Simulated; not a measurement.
Frontier orbitals of `[F][AlH][CH2]S`.

```xyz
8

F     0.721   -0.691    2.338
Al   -0.313    0.190    1.405
C    -0.144    0.143   -0.539
S     1.196   -0.924   -1.097
H    -1.412    1.047    2.141
H     0.006    1.173   -0.881
H    -1.106   -0.190   -0.944
H     1.052   -0.747   -2.423
```

The species carries charge 0 and has multiplicity 1. Geometry: relaxed with PBE0-D4/def2-TZVP. It is one conformer, not always the lowest. Basis def2-TZVPP, the Gaussian-basis code of the program.

Orbital energies of one run (eV). Highest occupied ones, from the top: -6.64, -8.24, -9.18, -10.36, -11.18, -11.26, -12.00, -12.14, -12.85, -17.38, -21.22, -31.24, -73.43, -73.49. Empty: -1.29, -0.47, 0.15, 0.60, 1.62, 2.05.

(1) Which functional gave them?
A. BHLYP
B. CAM-B3LYP
C. LDA (SPW92)
D. B3LYP

## Answers

(1) D. HOMO energies: B3LYP -6.64, BHLYP -7.99, LDA (SPW92) -5.74, CAM-B3LYP -8.23 eV.

B3LYP here is the variant with VWN-RPA as its local correlation; programs differ in this.

Wall times of runs on this molecule (8 atoms): PBE0-D4/def2-TZVPP single point, 3.7 s; PBE0-D4/def2-TZVP relaxation, 22 s; PBE0-D4/def2-TZVP vibrational analysis, 2 min. They ran on 2 threads of Arm Neoverse V1. The hosts were shared, so the times are rough. The program was a development build.
